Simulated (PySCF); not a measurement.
The aim was a calculation of C2H5S, charge -1, singlet, at a GFN2-xTB geometry with CCSD/6-31G run with PySCF.

Here is a job for PySCF.
```python
from pyscf import gto, scf, cc

mol = gto.Mole()
mol.atom = '''
C 
C  1 1.528301
S  2 1.822382 1 109.177506
H  3 1.351151 2 96.922439 1 104.702133
H  2 1.117017 1 107.360093 3 -110.366874
H  1 1.098869 2 108.435750 5 70.068365
H  1 1.096416 6 107.557171 2 -118.925764
H  1 1.107818 7 106.843576 6 114.350940
'''
mol.basis = '6-13g'
mol.charge = -1
mol.spin = 0
mol.verbose = 5
mol.build()

mf = scf.RHF(mol)
mf.kernel()

mycc = cc.CCSD(mf)
mycc.kernel()
print('E(CCSD) = %.10f' % mycc.e_tot)
```

It wrote (shortened):

```
Traceback (most recent call last):
  File "site-packages/pyscf/gto/basis/__init__.py", line 695, in load
  File "site-packages/basis_set_exchange/api.py", line 213, in get_basis
  File "site-packages/basis_set_exchange/api.py", line 84, in _get_basis_metadata
KeyError: 'Basis set 6-13g does not exist'

During handling of the above exception, another exception occurred:

Traceback (most recent call last):
  File "input.py", line 18, in <module>
  File "site-packages/pyscf/gto/mole.py", line 2563, in build
  File "site-packages/pyscf/gto/mole.py", line 458, in format_basis
  File "site-packages/pyscf/gto/mole.py", line 493, in converter
  File "site-packages/pyscf/gto/mole.py", line 486, in load
  File "site-packages/pyscf/gto/basis/__init__.py", line 698, in load
pyscf.lib.exceptions.BasisNotFoundError: 6-13g
```

Q: Diagnose this run.

A: The basis name is misspelt as 6-13g. The program stops before any SCF cycle: `pyscf.lib.exceptions.BasisNotFoundError: 6-13g`. Mend: type 6-31G.
```diff
 '''
-mol.basis = '6-13g'
+mol.basis = '6-31g'
 mol.charge = -1
```
The mended run converges to -476.26029 Eh.
